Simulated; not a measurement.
Th I, configuration [Rn] 6d2 7s2. Method: scalar-relativistic Kohn-Sham, SCAN, spin-polarised, spherical densities, finite nucleus; open shells are filled with parallel spins first (spin-orbit coupling, left out, can overturn this in heavy ions); meta-GGA in the generalised Kohn-Sham scheme; Fermi nuclear charge, rms radius 5.7848 fm; computed with a radial shooting solver on a logarithmic mesh with Libxc functionals.

Local quantities along the radius. ELF = 1/(1 + alpha^2) is the electron localisation function; alpha = (tau - tau_W)/tau_unif compares the Pauli kinetic energy density with that of the uniform gas (summed over spins). tau is taken from the large components.

r (bohr)	ELF	alpha
0.001061	1.000	0.02191
0.001462	0.999	0.02563
0.002029	0.999	0.03175
0.002794	0.998	0.04187
0.003848	0.996	0.06027
0.005299	0.991	0.09705
0.007298	0.969	0.1793
0.01005	0.873	0.3821
0.01384	0.580	0.8518
0.01906	0.341	1.391
0.02646	0.460	1.083
0.03644	0.711	0.6379
0.05018	0.693	0.6649
0.0691	0.391	1.248
0.09516	0.474	1.054
0.131	0.709	0.6405
0.1805	0.404	1.215
0.2485	0.450	1.105
0.345	0.716	0.6293
0.4751	0.394	1.240
0.6543	0.487	1.026
0.901	0.613	0.7951
1.241	0.358	1.338
1.709	0.593	0.8284
2.353	0.450	1.106
3.241	0.315	1.475
4.499	0.512	0.9770
6.195	0.397	1.232
8.532	0.064	3.813
11.75	0.001	29.77

On this mesh the ELF has minima near r = 0.019, 0.081, 0.21, 0.56, 1.2, 3.2 bohr, which separate the shells, and maxima near 0.043 (0.74), 0.13 (0.71), 0.34 (0.72), 0.77 (0.66), 2.0 (0.60), 5.3 (0.51).

Run time: the run behind this took 0.67 s on one thread (processor not recorded).
